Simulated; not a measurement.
Reactions of CHBrClF, SMILES `FC(Cl)Br`.

Program: an electronic-structure code. Geometries: PBE0-D4/def2-TZVP. ΔE: electronic, gas phase. CCSD(T)/CBS adds triple-zeta CCSD(T) − MP2 to the extrapolated MP2 energy (def2 sets, frozen cores). This one scheme is used for every species. DFT in def2-TZVPP. For Br outer-core shells are correlated without core-valence functions, which leaves a few kJ/mol of doubt a bond. Scalar relativity is left out up to krypton. Each species was taken in one conformer, which may not be the lowest.

```json
{"reaction": "`FC(Cl)Br` + H–F → `FC(F)Cl` + HBr", "PBE-D4 (kJ/mol)": "-17", "CCSD/CBS(def2) (kJ/mol)": "-16", "HF/CBS(def2) (kJ/mol)": "-46", "MP2/CBS(def2) (kJ/mol)": "-1"}
{"reaction": "`FC(Cl)Br` + H₂ → `ClCBr` + H–F", "PBE-D4 (kJ/mol)": "-86", "CCSD/CBS(def2) (kJ/mol)": "-112", "HF/CBS(def2) (kJ/mol)": "-113", "MP2/CBS(def2) (kJ/mol)": "-112"}
{"reaction": "`FC(Cl)Br` + `BC` → `BCC(F)Br` + HCl", "PBE-D4 (kJ/mol)": "-36", "CCSD/CBS(def2) (kJ/mol)": "-51", "HF/CBS(def2) (kJ/mol)": "-52", "MP2/CBS(def2) (kJ/mol)": "-48"}
{"reaction": "`FC(Cl)Br` + H₂ → `FCCl` + HBr", "PBE-D4 (kJ/mol)": "-74", "CCSD/CBS(def2) (kJ/mol)": "-93", "HF/CBS(def2) (kJ/mol)": "-119", "MP2/CBS(def2) (kJ/mol)": "-78"}
{"reaction": "`FC(Cl)Br` + H–F → `FC(F)Br` + HCl", "PBE-D4 (kJ/mol)": "-17", "CCSD/CBS(def2) (kJ/mol)": "-13", "HF/CBS(def2) (kJ/mol)": "-39", "MP2/CBS(def2) (kJ/mol)": "0"}
```

Question: Give the CCSD(T)/CBS values in the same order. (Estimate.)

Answer: The calculation gave: -12, -108, -49, -86, -10 kJ/mol.

Largest T1 diagnostic: 0.011, for `FC(F)Cl`.

Wall times of runs on species here (2 to 10 atoms): PBE-D4/def2-TZVPP single point (11 runs), 0.1 to 2.5 s each; PBE0-D4/def2-TZVPP single point (11 runs), 0.05 to 2.7 s each; PBE0-D4/def2-TZVP relaxation (10 runs), 0.15 to 47 s each; PBE0-D4/def2-TZVP vibrational analysis (10 runs), 0.15 to 66 s each. They ran on 2 to 4 threads of various AMD EPYC and Arm Neoverse processors (where recorded). Some hosts were shared with other jobs. The program was a development build.
